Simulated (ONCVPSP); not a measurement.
**Pseudopotential generation for holmium: ONCV, PBE, scalar-relativistic.**

* Element: holmium
* Generator: ONCVPSP 4.0.1
* Type: optimised norm-conserving Vanderbilt (ONCV)
* Functional: PBE
* Relativity: scalar-relativistic
* Frozen core: [Kr] 4d10
* Valence charge: 21
* Reference configuration: 4f11 5s2 5p6 6s1.5 (charge +0.5)
* Partial waves: 5s+6s: rc 1.65 bohr, ncon 3, nbas 6, qcut 7.8 1/bohr, 2 projectors; 5p: rc 2.50 bohr, ncon 3, nbas 6, qcut 4.4 1/bohr, 2 projectors, debl 1.8 Ha; d scattering state at 0.16 Ha: rc 2.50 bohr, ncon 4, nbas 8, qcut 3.8 1/bohr, 2 projectors, debl 1.1 Ha; 4f: rc 0.90 bohr, ncon 4, nbas 9, qcut 21.3 1/bohr, 2 projectors, debl 2 Ha
* Local potential: polynomial inside 0.85 bohr (lpopt 5, dvloc0 0 Ha)
* Core correction: none

All-electron outer shells of the reference configuration (PBE, scalar-relativistic, ld1.x):

```tsv
shell	level (eV)	outermost node (bohr)	outermost maximum (bohr)
5s	-53.50	0.61	1.14
5p	-28.99	0.66	1.29
6s	-6.28	1.54	3.30
4f	-6.24	–	0.53
```

Problem. Is a potential produced?

Solution. No. ONCVPSP 4.0.1 stopped with "ERROR pspot: first pseudo wave function has node, program will stop": the optimised pseudo-wave of the first projector has a node, so the radial equation cannot be inverted for a potential. It happened in the s channel.

The ONCVPSP run behind this lasted 0.19 s of wall time on one thread (processor not recorded).
